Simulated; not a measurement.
Reaction (formal exchange of groups at a B–S bond): `[OH][AlH][S]BF` + `FC1C=N1` → `FBC1(F)C=N1` + `[OH][AlH][SH]`

Gas-phase electronic energies from the program, PBE0-D4/def2-TZVP geometries. CBS: MP2 limit from def2 TZ/QZ plus the TZ coupled-cluster correction, frozen cores. DFT in def2-TZVPP. Each species was taken in one conformer, which may not be the lowest. Close contacts that the SMILES don't draw, and that count in the energies: F···Al 2.04 Å in `[OH][AlH][S]BF`.

Question: Is it downhill or uphill in electronic energy at CCSD(T)/CBS, and by how much? (An estimate is asked.)

Answer: the program gave: Uphill: ΔE = +18.8 kcal/mol.

Question: What do these levels give: B97M-V, r2SCANh-D4, r2SCANh, MP2/def2-TZVPP, SCS-MP2/def2-QZVPP, MP2/CBS(def2)? (Estimate.)

Answer: the program gave: B97M-V 18.0, r2SCANh-D4 18.8, r2SCANh 18.7, MP2/def2-TZVPP 19.6, SCS-MP2/def2-QZVPP 18.6, MP2/CBS(def2) 20.0 kcal/mol.

Largest T1 diagnostic among the species: 0.014.

The D4 term adds +0.7 kcal/mol with B3LYP and +0.4 kcal/mol with PBE0; it sums over pairs of atoms, weighted by their polarisabilities, and B3LYP, whose exchange is more repulsive, gets the larger term. In def2-TZVPP, CCSD(T) changes the Hartree–Fock value by +4.0 kcal/mol (the triples alone add +0.8 kcal/mol) and MP2 changes it by +5.2 kcal/mol.

B3LYP here is the variant with VWN-RPA as its local correlation; programs differ in this.

Wall-clock times of runs on species here (6 to 8 atoms): PBE0-D4/def2-TZVPP single point (4 runs), 1.4 to 4.5 s each; B97M-V/def2-TZVPP single point (4 runs), 4.7 to 16 s each; PBE0-D4/def2-TZVP relaxation (4 runs), 13 to 62 s each; PBE0-D4/def2-TZVP vibrational analysis (4 runs), 43 s to 2.9 min each. They ran on 2 threads of Arm Neoverse V1 or Intel Xeon 6975P-C (where recorded). Some hosts were shared with other jobs. The program was a development build.
